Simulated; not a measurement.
Consider the formal hydrolysis of a Mo–C bond: `[CH3][Mo](=[NH])(=[NH])[OH]` + H₂O → `[NH]=[Mo](=[NH])([OH])[OH]` + CH₄.

Program: an electronic-structure code. Geometries: PBE0-D4/def2-TZVP. ΔE: electronic, gas phase. CBS: MP2 limit from def2 TZ/QZ plus the TZ coupled-cluster correction, frozen cores. This one scheme is used for every species. Functionals use def2-TZVPP. def2 core potentials past Kr. For Mo outer-core shells are correlated without core-valence functions, which leaves a few kJ/mol of doubt a bond. Each species was taken in one conformer, which may not be the lowest.

```tsv
level	ΔE (kcal/mol)
revPBE	-25.6
HF/CBS(def2)	-24.4
```

(1) What does CCSD(T)/CBS give? (Best estimate.)

Largest T1 diagnostic among the species: 0.022, so the coupled-cluster value is less sure than usual.

Results:

(1) Computed: -21.4 kcal/mol. The listed levels differ from it by -4.2, -3.0 kcal/mol.

In def2-TZVPP, CCSD(T) changes the Hartree–Fock value by +2.5 kcal/mol (the triples alone add −0.4 kcal/mol) and MP2 changes it by +2.3 kcal/mol. From BLYP to BHLYP (50 % exact exchange), in def2-TZVPP and without D4, ΔE moves by +2.3 kcal/mol.

CCSD(T)/CBS has its own doubt, a few kJ/mol and more with outer-core shells, so smaller differences from it don't rank the levels.

Wall times of runs on species here (3 to 11 atoms): PBE0-D4/def2-TZVPP single point (4 runs), 0.2 to 2.9 s each; CCSD(T)/def2-TZVPP single point (4 runs), 0.3 s to 5.3 min each. They ran on 2 to 4 threads of Arm Neoverse V1 or Arm Neoverse V2 (where recorded). Some hosts were shared with other jobs. The program was a development build.
